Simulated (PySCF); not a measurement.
**ECD: `C#CC(=C=CC#N)C#N`, C$_{7}$H$_{2}$N$_{2}$**

Geometry (Å), atoms numbered from 1 in this order:
```xyz
11

C     2.5940    1.3167    0.5180
C     1.7387    0.5302    0.1781
C     0.7451   -0.4184   -0.2215
C    -0.5136   -0.0703   -0.4450
C    -1.7539    0.2807   -0.6816
C    -2.7690    0.2898    0.3247
N    -3.6105    0.3092    1.1209
C     1.1362   -1.7951   -0.3863
N     1.4608   -2.8985   -0.5209
H     3.3505    2.0188    0.8205
H    -2.0502    0.5880   -1.6946
```

Method used: TDDFT CAM-B3LYP/aug-cc-pVDZ circular dichroism and optical rotation, one conformer, gas phase in PySCF 2.14.0. Geometry: PBE0-D3(BJ)/def2-SVP.

No stereocentre is labelled: unless the shape is locked (an allene, a helicene, a hindered biaryl), the mirror image is equally populated and a measured rotation or CD is zero.

(1) List the lowest 12 singlet excitations with oscillator and rotatory strengths.

Results:

(1) Rotatory strengths R in 10⁻⁴⁰ esu² cm², velocity form and length form (origin at the centre of mass); f in length form.
| state | E (eV) | λ (nm) | f | R (velocity) | R (length) | main |
| --- | --- | --- | --- | --- | --- | --- |
| 1 | 4.74 | 262 | 0.0002 | +0.9 | +1.0 | HOMO→LUMO+1 0.89 |
| 2 | 5.05 | 245 | 0.0001 | -1.2 | -1.3 | HOMO−1→LUMO 0.90 |
| 3 | 5.31 | 233 | 0.353 | -10.7 | -10.7 | HOMO→LUMO 0.86 |
| 4 | 5.45 | 228 | 0.0003 | -3.1 | -3.0 | HOMO−2→LUMO 0.90 |
| 5 | 6.13 | 202 | 3e-05 | -0.3 | -0.2 | HOMO→LUMO+4 0.73 |
| 6 | 6.26 | 198 | 0.594 | -28.2 | -28.9 | HOMO−1→LUMO+1 0.84 |
| 7 | 6.41 | 193 | 0.003 | +10.0 | +10.3 | HOMO−4→LUMO+1 0.79 |
| 8 | 6.50 | 191 | 0.067 | +3.0 | +3.0 | HOMO−3→LUMO 0.56 |
| 9 | 6.54 | 189 | 0.0004 | -0.5 | -0.6 | HOMO−5→LUMO 0.73, HOMO−4→LUMO 0.12 |
| 10 | 6.74 | 184 | 0.036 | +19.7 | +19.8 | HOMO−2→LUMO+1 0.71, HOMO−3→LUMO 0.10 |
| 11 | 7.00 | 177 | 0.010 | +3.2 | +3.3 | HOMO→LUMO+2 0.79 |
| 12 | 7.21 | 172 | 0.0005 | -0.2 | -0.3 | HOMO−3→LUMO+1 0.71, HOMO−3→LUMO+4 0.09 |

Among the states computed, the strongest CD band (largest |R|) is state 6. The largest dissymmetry factor in size, g = 4R/(D+G), with D and G the electric and magnetic dipole strengths, is -0.099 for state 2 (velocity form, f = 0.0001), among bands with |R| over 0.5. The mirror image has the same energies and oscillator strengths and all R with the opposite sign.

The PySCF run behind this (11 atoms in its input) needed 99 s of wall time on one thread of Arm Neoverse V1, with a peak memory of 1 GiB. The host was shared, so the time is rough.
